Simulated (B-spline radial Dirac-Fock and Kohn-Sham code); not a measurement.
**L1 emission of Cf²⁺**

System: the Cf²⁺ ion, [Rn] 5f10.

Calculated with a radial finite-basis atomic code, using one-electron (LDA, Dirac) transition rates at Dirac-Fock energies.

| line | multipole | energy (eV) | width (meV) | share (%) |
| --- | --- | --- | --- | --- |
| L1-L3 | E1 | 6113.9 | 266 | 7.82 |
| Lβ4 (L1-M2) | E1 | 19665.3 | 1220 | 36.0 |
| Lβ3 (L1-M3) | E1 | 20893.5 | 895 | 26.3 |
| L1-M4 | E2 | 21533.5 | 64.8 | 1.90 |
| L1-M5 | E2 | 21770.4 | 96.0 | 2.82 |
| Lγ2 (L1-N2) | E1 | 24389.7 | 336 | 9.88 |
| Lγ3 (L1-N3) | E1 | 24722.8 | 293 | 8.59 |
| L1-N4 | E2 | 25023.6 | 11.4 | 0.336 |
| L1-N5 | E2 | 25083.4 | 18.5 | 0.543 |
| L1-O2 | E1 | 25677.2 | 87.9 | 2.58 |
| Lγ4 (L1-O3) | E1 | 25760.3 | 78.0 | 2.29 |
| L1-O4 | E2 | 25878.4 | 2.27 | 0.0668 |
| L1-O5 | E2 | 25890.9 | 3.71 | 0.109 |
| L1-P2 | E1 | 25985.4 | 15.1 | 0.444 |
| L1-P3 | E1 | 25999.1 | 12.1 | 0.354 |

The listed lines hold 100.0 % of the radiative rate. The radiative width is 3.41 eV in the length form and 3.44 eV in the velocity form; the two differ because the transition energies are not eigenvalue differences of the potential that gave the orbitals.
